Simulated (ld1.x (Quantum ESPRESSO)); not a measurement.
## Pseudopotential generation for N: ultrasoft, PBE, non-relativistic.

| Item | Value |
| --- | --- |
| Element | nitrogen |
| Generator | ld1.x (Quantum ESPRESSO) 7.5 |
| Type | ultrasoft |
| Functional | PBE |
| Relativity | non-relativistic |
| Frozen core | [He] |
| Valence charge | 5 |
| Reference configuration | 2s2 2p2 (charge +1) |
| Partial waves | 2s (bound): rcut 0.65, rcutus 0.85 bohr; 2s channel at -0.7 Ry: rcut 0.65, rcutus 0.85 bohr; 2p (bound): rcut 2.40, rcutus 2.55 bohr; 2p channel at -0.85 Ry: rcut 2.40, rcutus 2.55 bohr; 3d channel at 0.2 Ry: rcut 1.90, rcutus 2.10 bohr |
| Local potential | all-electron potential smoothed inside 1.95 bohr (lloc = -1) |
| Core correction | a·sin(br)/r model core inside 0.55 bohr |
| Augmentation charge | built from norm-conserving waves at rcut, not smoothed further |

All-electron outer shells of the reference configuration (PBE, non-relativistic, ld1.x):

```json
{"shell": "2s", "level (eV)": "-32.43", "outermost node (bohr)": "0.32", "outermost maximum (bohr)": "0.99"}
{"shell": "2p", "level (eV)": "-20.69", "outermost node (bohr)": "–", "outermost maximum (bohr)": "0.92"}
```

Question: Is the overlap operator S = 1 + Σ q|β⟩⟨β| positive definite (Bessel basis up to 400 Ry)?

Answer: No: its lowest eigenvalue is -0.003, in the s channel, so the generalised eigenproblem breaks down once the basis is large enough.

Its largest configuration-test error is +3465 meV (2s1 2p0), which is poor. 1 of 7 tests not solved or not reliable. Not counted: 2s2 2p1 (solver errors, printed error -16.5 eV).

A Bessel basis up to 400 Ry misses an occupied level by 0.40 Ry, so cutoffs and ghosts were not judged. Its overlap operator is not positive definite in a basis up to 400 Ry (lowest eigenvalue s -0.0034), so the file is unfit for use: the generalised eigenproblem breaks down once the basis is large enough, and its test numbers describe a broken file.

The calculation behind this needed 1.3 s of wall time on one thread (processor not recorded).
